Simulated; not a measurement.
Reactions of CH$_{4}$BrNSi (`C=N[SiH2]Br`).

Gas-phase electronic energies from the program, PBE0-D4/def2-TZVP geometries. CBS: MP2 limit from def2 TZ/QZ plus the TZ coupled-cluster correction, frozen cores. This one scheme is used for every species. For Br outer-core shells are correlated without core-valence functions, which leaves a few kJ/mol of doubt a bond. Scalar relativity is left out up to krypton. Each species was taken in one conformer, which may not be the lowest.

Task: Order these by ΔE at CCSD(T)/CBS, lowest first. (An estimate is asked.)
A. `C=N[SiH2]Br` → `C=N` + `[SiH]Br`
B. `C=N[SiH2]Br` + `[OH][AlH2]` → `[AlH2][O][SiH2]Br` + `C=N`
C. `C=N[SiH2]Br` + `BO` → `BO[SiH2]Br` + `C=N`

Result: B (-85.0 kJ/mol), C (-50.4 kJ/mol), A (+231.1 kJ/mol).

Largest T1 diagnostic: 0.014, for `BO`.

Wall-clock times of runs on species here: PBE0-D4/def2-TZVP vibrational analysis (6 runs), 11 to 89 s each. They ran on 2 to 4 threads of Arm Neoverse V2 (where recorded). Some shared hosts; development build.
